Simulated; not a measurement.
Question: The mean radii <r> (bohr) of the occupied orbitals of an atom or ion are listed with their occupations. Method: non-relativistic Kohn-Sham, Slater X-alpha with alpha = 0.638, spin-polarised, spherical densities, point nucleus; computed with a radial shooting solver on a logarithmic mesh with Libxc functionals.

| orbital | occ. | <r> |
|---|---|---|
| 1s up | 1 | 0.01740 |
| 1s down | 1 | 0.01740 |
| 2s up | 1 | 0.07299 |
| 2s down | 1 | 0.07299 |
| 2p up | 3 | 0.06158 |
| 2p down | 3 | 0.06158 |
| 3s up | 1 | 0.1827 |
| 3s down | 1 | 0.1827 |
| 3p up | 3 | 0.1735 |
| 3p down | 3 | 0.1735 |
| 3d up | 5 | 0.1507 |
| 3d down | 5 | 0.1507 |
| 4s up | 1 | 0.3947 |
| 4s down | 1 | 0.3947 |
| 4p up | 3 | 0.3955 |
| 4p down | 3 | 0.3955 |
| 4d up | 5 | 0.3950 |
| 4d down | 5 | 0.3950 |
| 4f up | 7 | 0.3904 |
| 4f down | 7 | 0.3903 |
| 5s up | 1 | 0.8402 |
| 5s down | 1 | 0.8395 |
| 5p up | 3 | 0.8859 |
| 5p down | 3 | 0.8844 |
| 5d up | 5 | 1.022 |
| 5d down | 5 | 1.016 |
| 6s up | 1 | 1.876 |
| 6s down | 1 | 1.863 |
| 6p up | 3 | 2.080 |

Name the element and its charge. Open shells, if any, are filled with parallel spins first.

Answer: Z = 87, francium, charge +4: Fr4+ in [Hg] 6p3. The 1s radius gives Z: for a bare nucleus <r> = 1.5/Z, 0.01724 bohr for Z = 87, and screening makes it slightly larger (0.01740 here). The occupations add up to 83, and the charge is Z minus that.

Timing: the run behind this took 0.29 s of wall time on one thread (processor not recorded).
